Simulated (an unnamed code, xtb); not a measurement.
# C3H5FN2Si: 7 structures ranked

7 gas-phase structures of C3H5FN2Si, from a drawn sample of its isomers (lower ones may exist). Each was relaxed with GFN2-xTB:

A. `Fc1cncn1[SiH3]`, a singlet
B. `Fc1nc([SiH3])c[nH]1`, a singlet
C. `Fc1[nH]cnc1[SiH3]`, a singlet
D. `Fc1cnc([SiH3])[nH]1`, a singlet
E. `Fc1nccn1[SiH3]`, a singlet
F. `Fc1c[nH]c([SiH3])n1`, a singlet
G. `Fc1cn([SiH3])cn1`, a singlet

Q: Estimate their order in r2SCAN-D4/def2-SVP energy at these geometries, lowest first.

A: Calculated order at r2SCAN-D4/def2-SVP: E (0.0), G (1.2), A (5.0), B (7.8), F (8.2), C (13.3), D (13.4) kcal/mol. Less than 1 kcal/mol parts B and F; C and D, so the order within those pairs means little.

Energies above the lowest of each column, in kcal/mol; the last columns are at PBE-D3(BJ)/def2-SVP geometries and were run for some of them only (a dash: not run or not comparable):

```tsv
structure	GFN2-xTB	HF/STO-3G	r2SCAN-D4/def2-SVP	PBE-D3(BJ)/def2-SVP	CCSD(T)/def2-SVP + ΔMP2/def2-TZVPP
E	0.0	0.0	0.0	0.0	0.0
G	3.0	1.8	1.2	0.8	1.1
A	2.7	2.0	5.0	4.4	4.8
B	24.2	15.3	7.8	7.3	11.1
F	24.2	15.7	8.2	–	–
C	26.1	17.1	13.3	–	–
D	25.7	16.6	13.4	–	–
```

Every level run on E puts it lowest or level with the lowest. Some further structures that were screened fall inside this span and aren't listed. Frequencies (GFN2-xTB) were run for A, B, E, G alone. ΔMP2 is the change of the MP2 energy from the smaller to the larger basis.

Over these structures GFN2-xTB departs from r2SCAN-D4/def2-SVP by 7.1 kcal/mol on average once a common shift is removed. The r2SCAN-D4/def2-SVP energy: about 2.5 s on a shared host (unnamed code).

Hardware for the timed runs behind this: 2 threads of Intel Xeon Platinum 8259CL (Skylake/Cascade Lake). The machines were shared with other jobs. The unnamed code was a development build.
